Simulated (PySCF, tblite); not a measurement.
Isomers of C6H9NO. Level: GFN2-xTB in tblite, geometry and Hessian alike; calculated harmonic values, unscaled, isolated species. Errors from tens to a few hundred cm⁻¹ against measured bands are possible. One conformer each.

Electronic energies: PBE0/pcSseg-1 single points on the GFN2-xTB geometries (PySCF, gas phase).

| SMILES | electronic energy, lowest = 0 (kJ/mol) |
| --- | --- |
| C=C(C)[C@@H](C#N)OC | 96.1 |
| CCCc1ccno1 | 47.3 |
| [H]/N=C\[C@H]1CC=COC1 | 53.8 |
| CC[C@](C)(C#N)C=O | 0.0 |
| C#CCCCNC=O | 81.2 |

**Question.** How do GFN2-xTB zero-point energies change the relative energies?

**Answer.** 
```tsv
SMILES	ZPE (kJ/mol)	of it from modes above 1550 cm⁻¹	electronic (kJ/mol)	with ZPE, lowest = 0 (kJ/mol)	lowest mode (cm⁻¹)	rings
CC[C@](C)(C#N)C=O	360.3	186.6	0.0	0.0	62	0
CCCc1ccno1	369.3	173.6	47.3	56.3	27	1
[H]/N=C\[C@H]1CC=COC1	367.7	183.3	53.8	61.2	50	1
C#CCCCNC=O	359.7	188.4	81.2	80.6	33	0
C=C(C)[C@@H](C#N)OC	356.8	186.1	96.1	92.6	52	0
```

The zero-point energies span 12.5 kJ/mol, from `C=C(C)[C@@H](C#N)OC` to `CCCc1ccno1`. The order is unchanged.

**Question.** And how do the electronic energies of GFN2-xTB itself compare?

**Answer.** `CC[C@](C)(C#N)C=O` 57.0; `CCCc1ccno1` 0.0; `[H]/N=C\[C@H]1CC=COC1` 29.3; `C#CCCCNC=O` 83.5; `C=C(C)[C@@H](C#N)OC` 114.5 kJ/mol, lowest = 0. Against the energies above, taken from the same isomer `CC[C@](C)(C#N)C=O`, the largest difference is 104.3 kJ/mol.

**Question.** What do entropy and thermal enthalpy add at 298.15 K and 1 bar (rigid rotor, harmonic oscillator, one conformer each)?

**Answer.** 
```tsv
SMILES	point group	symmetry number	S (J/(mol K))	H − H(0) (kJ/mol)	ZPE + H − H(0) − TS (kJ/mol)
CC[C@](C)(C#N)C=O	C1	1	397.6	27.64	269.4
CCCc1ccno1	C1	1	373.4	23.11	281.1
[H]/N=C\[C@H]1CC=COC1	C1	1	361.0	22.42	282.5
C#CCCCNC=O	C1	1	403.4	26.99	266.4
C=C(C)[C@@H](C#N)OC	C1	1	399.8	27.68	265.3
```

Wall-clock times with 17 atoms in the input, where recorded: PBE0/pcSseg-1 NMR shielding in PySCF (5 runs), 29 to 59 s each. They ran on one thread of Arm Neoverse V2 or Intel Xeon at 2.7 GHz (where recorded). Some hosts were shared, so the times are rough.
